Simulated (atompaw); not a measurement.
**Pseudopotential generation for Hg: PAW (atompaw), PBE, scalar-relativistic.**

* Element: mercury
* Generator: atompaw 4.2.0.5
* Type: PAW
* Functional: PBE
* Relativity: scalar-relativistic
* Frozen core: [Xe] 4f14
* Valence charge: 12
* Reference configuration: 5d9 6s0 6p0 (charge +3)
* Partial waves: 6s (bound, empty); 6s channel at -1.9 Ry; 6p (bound, empty); 6p channel at -1 Ry; 5d (bound); 5d channel at -2.75 Ry
* Local potential: ultrasoft scheme with l = 3 at 0 Ry, radius 2.05 bohr
* Core correction: smooth core density matched at 2.70 bohr
* Augmentation charge: besselshape compensation charge, radius 2.35 bohr; PAW radius 2.80 bohr; waves and projectors: bloechl

Results:

```json
{
  "Cutoffs needed": "40 Ry and 50 Ry (the cutoffs (Ry, on a coarse ladder) from which the occupation-weighted sum of valence levels, in a spherical-Bessel basis at the reference potential, stays within 10 and 1 mRy of its value at 400 Ry)",
  "Ghost test": "ghost states, extra bound levels that the all-electron valence spectrum of the same l lacks: s at -41.6 eV, p at -27.7 eV; a true bound ghost makes a file unfit for plane-wave use (spherical-Bessel basis up to 400 Ry, 20 bohr box)",
  "Lowest eigenvalue of the overlap operator": "0.00 (s channel)",
  "Overlap eigenvalues printed by atompaw (projector basis)": "0.00093, 0.00697, 0.077, 0.118, 0.817, 2.42",
  "Share of each valence orbital outside the PAW sphere": "6s 20 %, 6p 43 %, 5d 2 %"
}
```

Generation and tests took about 14 s on one core of a shared server CPU.
